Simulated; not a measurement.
Values are calculated unless marked as measured or tabulated.
Species: the boron ion B3+. Configuration: 1s1.5 2s0.5 (fractional occupations, a model configuration).

Level of theory: non-relativistic Kohn-Sham, PBE, spin-polarised, spherical densities, point nucleus; open shells are filled with parallel spins first (a radial shooting solver on a logarithmic mesh with Libxc functionals).

Energy parts (eV):
total: -501.267
kinetic: 500.435
electron-nucleus: -1050.881
Hartree: 111.364
exchange-correlation: -62.185

Orbitals (lengths in bohr, moments of r in powers of bohr; <r^-3> diverges for s and p1/2; r(max) is where P^2 peaks; r(90%) holds 90 % of the orbital's charge):
| orbital | occ. | eigenvalue (eV) | r(max) | <r^-3> | <r> | r(90%) |
|---|---|---|---|---|---|---|
| 1s up | 1 | -257.8896 | 0.2047 | - | 0.3146 | 0.563 |
| 1s down | 0.5 | -248.5768 | 0.2067 | - | 0.3188 | 0.571 |
| 2s up | 0.5 | -49.4160 | 1.220 | - | 1.431 | 2.19 |
| 2p up | 0 | -44.3799 | 1.039 | 2.672 | 1.295 | 2.09 |

The highest occupied level is 2s up at -49.416 eV. The density falls to 0.001 e/bohr^3 at r = 2.41 bohr.

Run time: the calculation behind this took 0.09 s on one thread (processor not recorded).
